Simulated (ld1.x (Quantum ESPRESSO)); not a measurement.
# Building the ultrasoft potential for silver (Ag) (PBE, non-relativistic).

Input for ld1.x (Quantum ESPRESSO) 7.5:

```
&input
   title='Ag', zed=47., rel=0, dft='PBE', iswitch=3,
   config='[Kr] 4d10 5s0.75 5p0.25',
   nld=3, rlderiv=1.75, eminld=-8.0, emaxld=5.0, deld=0.04
 /
 &inputp
   pseudotype=3, tm=.true., lloc=-1, rcloc=1.20,
   nlcc=.false.,
   which_augfun='PSQ', rmatch_augfun_nc=.true.,
   file_pseudopw='Ag.UPF', file_wfcaegen='ae.wfc', file_wfcncgen='nc.wfc', file_beta='beta', file_chi='chi', file_wfcusgen='us.wfc'
 /
6
4S  1  0   2.00   0.00  1.35  1.60  0.0
5S  2  0   0.75   0.00  1.35  1.60  0.0
4P  2  1   6.00   0.00  1.35  1.45  0.0
5P  3  1   0.25   0.00  1.35  1.45  0.0
4D  3  2  10.00   0.00  1.05  1.35  0.0
4D  3  2   0.00   0.05  1.05  1.35  0.0
 &test
   configts(1)='4s2 4p6 4d10 5s0.75 5p0.25'
 /
```

Command:

```bash
ld1.x < Ag.in > Ag.out
```

Resulting log (shortened: banner, matrices, multipoles, cross overlaps and the repeated all-electron block are left out):

```
[... start of the log left out ...]
     s(1S/1S) =  1.000000  <r> =   0.0324  <r2> =    0.0014  r(max) =   0.0215
     s(2S/2S) =  1.000000  <r> =   0.1405  <r2> =    0.0232  r(max) =   0.1194
     s(2P/2P) =  1.000000  <r> =   0.1200  <r2> =    0.0175  r(max) =   0.0930
     s(3S/3S) =  1.000000  <r> =   0.3812  <r2> =    0.1660  r(max) =   0.3455
     s(3P/3P) =  1.000000  <r> =   0.3732  <r2> =    0.1615  r(max) =   0.3328
     s(4S/4S) =  1.000000  <r> =   0.9429  <r2> =    1.0081  r(max) =   0.8499
     s(4P/4P) =  1.000000  <r> =   1.0149  <r2> =    1.1819  r(max) =   0.8935
     s(3D/3D) =  1.000000  <r> =   0.3456  <r2> =    0.1421  r(max) =   0.2759
     s(4D/4D) =  1.000000  <r> =   1.3967  <r2> =    2.4215  r(max) =   1.0252
     s(5S/5S) =  1.000000  <r> =   3.3021  <r2> =   12.7417  r(max) =   2.6178
     s(5P/5P) =  1.000000  <r> =   5.4132  <r2> =   35.8416  r(max) =   3.8569

     ------------------------ End of All-electron run ------------------------

     --------------------- Generating US pseudopotential ---------------------

      Generating local potential from pseudized AE potential:
      Matching radius rcloc =   1.2000

      Local pseudo, rcloc= 1.191 Estimated cut-off energy=    17.88 Ry
      Wfc-us  4S rcutus= 1.608  Estimated cut-off energy=    21.58 Ry
      Wfc-us  5S rcutus= 1.608  Estimated cut-off energy=    43.67 Ry
      Wfc-us  4P rcutus= 1.455  Estimated cut-off energy=    39.57 Ry
      Wfc-us  5P rcutus= 1.455  Estimated cut-off energy=    69.37 Ry
      Wfc-us  4D rcutus= 1.350  Estimated cut-off energy=    62.67 Ry
      Wfc-us  4D rcutus= 1.350  Estimated cut-off energy=    64.73 Ry

     Q pseudized with Bessel functions
     Expected ecutrho=     480.0084 due to l1=  2   l2=  2

 %%%%%%%%%%%%%%%%%%%%%%%%%%%%%%%%%%%%%%%%%%%%%%%%%%%%%%%%%%%%%%%%%%%%%%%%%%%%%%
     Error in routine chargeps (1):
     negative rho
 %%%%%%%%%%%%%%%%%%%%%%%%%%%%%%%%%%%%%%%%%%%%%%%%%%%%%%%%%%%%%%%%%%%%%%%%%%%%%%

     stopping ...
```

The run stopped because the spherical valence density built from the smooth waves and the augmentation charge turned negative at some radius.

The run took about 0.63 s on one core of a shared server CPU.
